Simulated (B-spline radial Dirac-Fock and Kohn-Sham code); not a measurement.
## X-ray scattering factor of Gd³¹⁺

System: gadolinium as Gd³¹⁺, [Ar] 3d10 4s2 4p3.

The run's input, task.json:

```json
{"items": [{
  "Z": 64,
  "q": 31,
  "cfg": [[1, 0, 2], [2, 0, 2], [2, 1, 6], [3, 0, 2], [3, 1, 6], [3, 2, 10], [4, 0, 2], [4, 1, 3]],
  "A": 158,
  "rrms": 5.1569,
  "do": ["scatter"],
  "s": [0.0, 0.08, 0.1, 0.12, 0.14, 0.17, 0.2, 0.24, 0.29, 0.35, 0.42, 0.5, 0.6, 0.72, 0.86, 1.03, 1.23, 1.48, 1.77, 2.12, 2.54, 3.04, 3.64],
  "pz": [0, 0.1, 0.2, 0.3, 0.4, 0.5, 0.6, 0.8, 1.0, 1.2, 1.4, 1.6, 1.8, 2.0, 2.5, 3.0, 4.0, 5.0, 7.0, 10.0, 15.0, 20.0, 30.0, 40.0, 60.0, 100.0],
  "hv_scatter": [5000, 8047.8, 17479.3, 20000, 50000, 100000, 200000, 500000]
}]}
```

Run with: `python xray_run.py task.json out`

Calculated with an atomic code on a B-spline grid, using Dirac-Fock orbitals of the configuration average with a finite nucleus. f₀ is the Fourier transform of the spherical electron density, S the Waller-Hartree incoherent function, and s = sin θ/λ.

```
s (Å⁻¹)      f₀       S
      0  33.000   0.000
   0.08  32.879   0.127
    0.1  32.812   0.198
   0.12  32.730   0.284
   0.14  32.633   0.384
   0.17  32.462   0.561
    0.2  32.260   0.768
   0.24  31.945   1.086
   0.29  31.482   1.545
   0.35  30.836   2.167
   0.42  29.974   2.967
    0.5  28.878   3.939
    0.6  27.393   5.184
   0.72  25.533   6.648
   0.86  23.374   8.255
   1.03  20.912  10.034
   1.23  18.344  11.916
   1.48  15.629  14.009
   1.77  13.020  16.146
   2.12  10.458  18.385
   2.54   8.154  20.671
   3.04   6.411  22.893
   3.64   5.287  24.951
```

f₀ starts at the number of electrons, 33, and has fallen to half at s ≈ 1.40 Å⁻¹. The sum of ⟨r²⟩ over the electrons is 2.570 bohr².
